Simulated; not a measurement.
Task: The fermium ion Fm57+, configuration [Kr] 4d7. All-electron calculation, non-relativistic Kohn-Sham, TPSS, spin-polarised, spherical densities, point nucleus; open shells are filled with parallel spins first (spin-orbit coupling, left out, can overturn this in heavy ions); meta-GGA in the generalised Kohn-Sham scheme; relativity is left out, which matters for an element this heavy. Program: a radial shooting solver on a logarithmic mesh with Libxc functionals. Some entries of the table are withheld. Estimate them.

| orbital | occ. | eigenvalue (eV) | r(max) (bohr) | <r^2> (bohr^2) |
|---|---|---|---|---|
| 1s down | 1 | -122576.7 | 0.01004 | 0.0003049 |
| 1s up | 1 | -122576.6 | 0.01004 | 0.0003049 |
| 2s up | 1 | -24142.44 | 0.05416 | 0.004648 |
| 2s down | 1 | -24136.90 | 0.05415 | 0.004648 |
| 2p up | 3 | -23512.59 | 0.04189 | 0.003407 |
| 2p down | 3 | -23508.47 | 0.04188 | 0.003406 |
| 3s up | 1 | -8414.685 | 0.1446 | 0.02689 |
| 3s down | 1 | -8412.706 | 0.1446 | 0.02686 |
| 3p up | 3 | -8114.234 | 0.1352 | 0.02438 |
| 3p down | 3 | -8112.029 | 0.1352 | 0.02436 |
| 3d up | 5 | (1) | 0.1050 | 0.01825 |
| 3d down | 5 | (2) | 0.1051 | 0.01824 |
| 4s up | 1 | -4017.426 | 0.2972 | 0.1010 |
| 4s down | 1 | -4006.794 | 0.2973 | 0.1011 |
| 4p up | 3 | -3876.120 | 0.2917 | 0.09842 |
| 4p down | 3 | -3865.171 | 0.2917 | 0.09861 |
| 4d up | 5 | -3623.694 | 0.2748 | 0.09082 |
| 4d down | 2 | -3612.178 | 0.2748 | 0.09099 |

Result: 
(1) 3d up eigenvalue (eV): -7563.237
(2) 3d down eigenvalue (eV): -7559.001

Timing: the run behind this took 0.14 s of wall time on one thread (processor not recorded).
